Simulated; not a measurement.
Results of a calculation; reference values are marked as such.
Correlation energies from several functionals, in hartree. Species: Og [Rn] 5f14 6d10 7s2 7p6; Sn4+ [Kr] 4d10; Cu+ [Ar] 3d10. Level of theory: non-relativistic Kohn-Sham, LDA (Slater exchange, Perdew-Wang correlation), spin-polarised, spherical densities, point nucleus (a radial shooting solver on a logarithmic mesh with Libxc functionals). Every spin shell is full or empty, so the densities are truly spherical. Functionals are evaluated on that one density, not self-consistently.

\begin{tabular}{lrrr}
functional & Og & Sn4+ & Cu+ \\ \hline
PW92 & -12.886 & -4.5798 & -2.5134 \\
VWN5 & -12.934 & -4.6001 & -2.5254 \\
PZ & -12.908 & -4.5780 & -2.5089 \\
Wigner & -6.4051 & -2.4908 & -1.4921 \\
Chachiyo & -12.761 & -4.5218 & -2.4744 \\
PBEsol & -8.7228 & -2.8753 & -1.5183 \\
LYP & -6.5815 & -2.4023 & -1.3502 \\
P86 & -8.7833 & -2.8779 & -1.5011 \\
PW91 & -8.3890 & -2.7539 & -1.4392 \\
OP (B88) & -6.4985 & -2.3538 & -1.3064 \\
TPSS & -7.8512 & -2.5475 & -1.3284 \\
SCAN & -7.9100 & -2.5187 & -1.3411 \\
r2SCAN & -7.9142 & -2.5323 & -1.3479 \\
\end{tabular}

Run times: 3 timed runs behind this took 0.25 to 0.54 s of wall time each, on one thread (processor not recorded).
